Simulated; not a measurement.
The numbers below are computed, except where a source is named.
Species: the polonium ion Po3+. Configuration: [Xe] 4f14 5d9 6s2 6p1 7s1 (not the ground configuration). Code: a radial shooting solver on a logarithmic mesh with Libxc functionals. Model: Dirac Kohn-Sham, PBE, spin-unpolarised, spherical densities, finite nucleus; open shells fill j = l - 1/2 first; Fermi nuclear charge, rms radius 5.5628 fm. Some entries of the table are withheld. Estimate them.

orbital  occ.  eigenvalue (hartree)  <r^2> (bohr^2)  <r> (bohr)
1s1/2       2             -3420.448       0.0003358     0.01554
2s1/2       2             -618.0228        0.005020     0.06468
2p1/2       2             -594.4265        0.003517     0.05291
2p3/2       4             -504.1664        0.004695     0.06208
3s1/2       2             -151.0873         0.03249      0.1681
3p1/2       2             -140.3410             (1)         (2)
3p3/2       4             -120.0617             (3)         (4)
3d3/2       4             -102.3983             (5)      0.1521
3d5/2       6             -98.11522             (6)      0.1571
4s1/2       2             -36.25472          0.1546      0.3700
4p1/2       2             -31.54645             (7)      0.3704
4p3/2       4             -26.51467             (8)      0.4052
4d3/2       4             -18.84233          0.1920      0.4078
4d5/2       6             -17.90307          0.2023      0.4188
4f5/2       6              -7.92468          0.2157      0.4258
5s1/2       2              -7.72521          0.7306      0.8080
4f7/2       8              -7.70474          0.2217      0.4317
5p1/2       2              -6.05935          0.8234         (9)
5p3/2       4              -5.04983          0.9942        (10)
5d3/2       4              -2.67233           1.437       1.121
5d5/2       5              -2.53840           1.526       1.155
6s1/2       2              -1.79947           3.874       1.864
6p1/2       1              -1.36978           4.983       2.110
6p3/2       0              -1.21518           6.001       2.317
7s1/2       1              -0.69967           17.12       3.933

Answer. 
(1) 3p1/2 <r^2> (bohr^2): 0.02944
(2) 3p1/2 <r> (bohr): 0.1587
(3) 3p3/2 <r^2> (bohr^2): 0.03573
(4) 3p3/2 <r> (bohr): 0.1754
(5) 3d3/2 <r^2> (bohr^2): 0.02715
(6) 3d5/2 <r^2> (bohr^2): 0.02885
(7) 4p1/2 <r^2> (bohr^2): 0.1562
(8) 4p3/2 <r^2> (bohr^2): 0.1866
(9) 5p1/2 <r> (bohr): 0.8555
(10) 5p3/2 <r> (bohr): 0.9402

Time and hardware: the run behind this took 0.24 s of wall time on one thread (processor not recorded).
